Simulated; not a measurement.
All-electron atom: Rb5+ in [Ar] 3d9 4s2 4p3 (not the ground configuration).

Method: non-relativistic Kohn-Sham, PBE, spin-polarised, spherical densities, point nucleus; open shells are filled with parallel spins first (spin-orbit coupling, left out, can overturn this in heavy ions); relativity is left out, which matters for an element this heavy; computed with a radial shooting solver on a logarithmic mesh with Libxc functionals.

Energy parts (eV):
part                       energy
total                  -79697.533
kinetic                 79658.354
electron-nucleus      -187592.415
Hartree                 30857.773
exchange-correlation    -2621.246

Orbitals (lengths in bohr, moments of r in powers of bohr):
orbital  occ.  eigenvalue (eV)     <r^2>
1s up       1        -14835.27  0.002282
1s down     1        -14834.86  0.002282
2s up       1        -2035.863   0.03907
2s down     1        -2034.338   0.03904
2p up       3        -1857.056   0.03005
2p down     3        -1855.725   0.03002
3s up       1        -373.6369    0.3055
3s down     1        -371.3971    0.3056
3p up       3        -309.1149    0.3103
3p down     3        -306.7847    0.3104
3d up       5        -193.2343    0.3116
3d down     4        -190.6879    0.3109
4s up       1         -97.9563     1.948
4s down     1         -93.3754     1.964
4p up       3         -80.1042     2.289
4p down     0         -75.5980     2.339

The highest occupied level is 4p up at -80.104 eV. The electron density at the nucleus is 3.511e+04 e/bohr^3. The spin density at the nucleus is -1.127 e/bohr^3 (1s -0.555, 2s -1.134, 3s 0.929, 4s -0.366). Spin moment in Bohr magnetons: 4.

Time and hardware: the calculation behind this took 0.19 s on one thread (processor not recorded).
